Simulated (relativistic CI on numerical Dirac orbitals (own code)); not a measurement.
## Level scheme of Cm XLIII

Calculated at this level of theory: Dirac-Coulomb-Breit CI, separate exchange-only KLI orbitals for each configuration, QED by a radiative potential, unscaled Slater integrals (own radial code, finite nucleus).

Configuration list (outside the closed core [Ar] 3d10 4d10): 4s²4p⁶4f⁸, 4s²4p⁶4f⁷5s, 4s²4p⁵4f⁹, 4s4p⁶4f⁹, 4p⁶4f⁹5s. Levels of other configurations are missing.

The lowest level is 4s²4p⁶4f⁸ ⁵G6, with 33 % of that term; Hund's rules for 4s²4p⁶4f⁸ give ⁷F with J = 6, of which the calculation keeps J, while another term leads.

```tsv
No.	Configuration	Term	J	E (eV)	%	Landé g	Lifetime (s)	jj configuration (%)
1	4s²4p⁶4f⁸	⁵G	6	0.0000	33	1.271		4f7/2^2 (82)
2	4s²4p⁶4f⁸	⁵D	4	1.8172	26	1.268	1.94e+04	4f7/2^2 (87)
3	4s²4p⁶4f⁸	³P	2	6.6590	25	1.305	5.51e+01	4f7/2^2 (79)
4	4s²4p⁶4f⁸	⁷F	5	11.5381	48	1.353	3.31e-05	4f5/2^5 4f7/2^3 (83)
5	4s²4p⁶4f⁸	³P	0	12.4804	35		1.17e+01	4f7/2^2 (52)
6	4s²4p⁶4f⁸	⁷F	6	13.1577	33	1.143	2.32e-05	4f5/2^5 4f7/2^3 (74)
7	4s²4p⁶4f⁸	⁷F	3	13.3359	34	1.331	2.72e-05	4f5/2^5 4f7/2^3 (85)
8	4s²4p⁶4f⁸	⁵D	1	16.1067	37	1.328	3.70e-05	4f5/2^5 4f7/2^3 (79)
9	4s²4p⁶4f⁸	⁵D	4	16.6851	23	1.106	2.45e-05	4f5/2^5 4f7/2^3 (81)
10	4s²4p⁶4f⁸	³M	10	17.4300	39	1.101		4f5/2^5 4f7/2^3 (94)
11	4s²4p⁶4f⁸	³I	7	18.0840	26	1.105	6.02e-05	4f5/2^5 4f7/2^3 (97)
12	4s²4p⁶4f⁸	³K	8	19.8811	33	1.099	2.53e-02	4f5/2^5 4f7/2^3 (93)
13	4s²4p⁶4f⁸	³G	5	20.1347	18	1.108	3.65e-05	4f5/2^5 4f7/2^3 (91)
14	4s²4p⁶4f⁸	⁵K	9	20.8870	25	1.105	4.14e-03	4f5/2^5 4f7/2^3 (91)
15	4s²4p⁶4f⁸	³F	3	21.4768	19	0.969	4.46e-05	4f5/2^5 4f7/2^3 (88)
16	4s²4p⁶4f⁸	³H	6	21.8120	28	1.074	4.95e-04	4f5/2^5 4f7/2^3 (92)
17	4s²4p⁶4f⁸	³H	5	22.0524	23	1.130	2.36e-05	4f5/2^5 4f7/2^3 (96)
18	4s²4p⁶4f⁸	³F	2	22.8709	38	0.773	5.36e-05	4f5/2^5 4f7/2^3 (79)
19	4s²4p⁶4f⁸	³I	7	23.4756	29	1.083	4.17e-04	4f5/2^5 4f7/2^3 (93)
20	4s²4p⁶4f⁸	⁷F	4	24.7804	33	1.283	1.89e-05	4f5/2^4 4f7/2^4 (53)
21	4s²4p⁶4f⁸	⁷F	2	24.9324	20	1.403	3.21e-05	4f5/2^5 4f7/2^3 (51)
22	4s²4p⁶4f⁸	⁵D	3	25.9017	31	1.333	6.10e-05	4f5/2^5 4f7/2^3 (85)
23	4s²4p⁶4f⁸	⁵H	6	26.4402	21	1.113	4.93e-05	4f5/2^5 4f7/2^3 (73)
24	4s²4p⁶4f⁸	⁵D	4	26.8377	18	1.264	2.87e-05	4f5/2^4 4f7/2^4 (48)
25	4s²4p⁶4f⁸	³D	2	26.8853	17	1.286	2.50e-05	4f5/2^5 4f7/2^3 (67)
26	4s²4p⁶4f⁸	³H	4	27.0056	29	0.979	1.40e-04	4f5/2^5 4f7/2^3 (81)
27	4s²4p⁶4f⁸	³K	8	27.3750	34	1.094	8.30e-04	4f5/2^5 4f7/2^3 (85)
28	4s²4p⁶4f⁸	³H	5	28.1106	25	1.095	2.87e-05	4f5/2^5 4f7/2^3 (57)
29	4s²4p⁶4f⁸	³H	6	29.1609	23	1.126	1.32e-05	4f5/2^4 4f7/2^4 (72)
30	4s²4p⁶4f⁸	⁷F	0	29.2752	45		1.05e-05	4f5/2^4 4f7/2^4 (67)
31	4s²4p⁶4f⁸	³P	2	29.5366	43	1.260	1.56e-05	4f5/2^4 4f7/2^4 (55)
32	4s²4p⁶4f⁸	⁵F	1	29.9034	31	0.773	2.44e-05	4f5/2^5 4f7/2^3 (73)
33	4s²4p⁶4f⁸	³G	5	30.5888	27	1.154	2.09e-05	4f5/2^4 4f7/2^4 (48)
34	4s²4p⁶4f⁸	⁵H	7	31.0588	26	1.101	4.50e-05	4f5/2^5 4f7/2^3 (51)
35	4s²4p⁶4f⁸	⁵H	7	31.7600	31	1.118	4.08e-05	4f5/2^4 4f7/2^4 (59)
36	4s²4p⁶4f⁸	³P	0	31.7715	38		1.25e-04	4f5/2^5 4f7/2^3 (45)
37	4s²4p⁶4f⁸	⁵L	10	32.3455	40	1.048	2.60e-05	4f5/2^4 4f7/2^4 (93)
38	4s²4p⁶4f⁸	⁵L	9	32.6791	51	1.093	2.86e-05	4f5/2^4 4f7/2^4 (88)
39	4s²4p⁶4f⁸	⁵L	8	32.7468	45	1.104	3.30e-05	4f5/2^4 4f7/2^4 (92)
40	4s²4p⁶4f⁸	³F	3	32.8171	33	1.059	4.84e-05	4f5/2^5 4f7/2^3 (80)
41	4s²4p⁶4f⁸	⁵H	6	32.8465	29	1.080	3.57e-05	4f5/2^4 4f7/2^4 (57)
42	4s²4p⁶4f⁸	³F	3	33.6135	17	1.137	1.26e-05	4f5/2^4 4f7/2^4 (70)
43	4s²4p⁶4f⁸	⁵I	4	33.7402	26	0.996	1.27e-05	4f5/2^4 4f7/2^4 (89)
44	4s²4p⁶4f⁸	³D	1	34.6370	70	0.695	8.42e-05	4f5/2^5 4f7/2^3 (80)
45	4s²4p⁶4f⁸	³G	4	34.6637	19	1.057	2.24e-05	4f5/2^4 4f7/2^4 (59)
```

Energies count from the lowest computed level; lifetimes are radiative, by E1, M1, E2, M2 decay to levels of this space only; some are left blank where a channel outside the calculation adds to the decay or the decay crosses a small, uncertain gap. Filled j subshells are mostly left out of the jj labels.

The mean weight of the leading LS term, summed over parents, in these 45 levels is 31 %, and that of the leading jj configuration (from the same eigenvectors) 75 %, so jj coupling describes them better and the LS labels are nominal.

At this charge energies of transitions that change n are usually good to better than 1 %, and those within a shell (Δn = 0) to a few per cent.

LS names give the leading component of a level, which can be under half, so a name can repeat, a term be missing and a line seem to break the LS rules.

Timing: the run behind this took 1.2 s of wall time on one thread (processor not recorded).
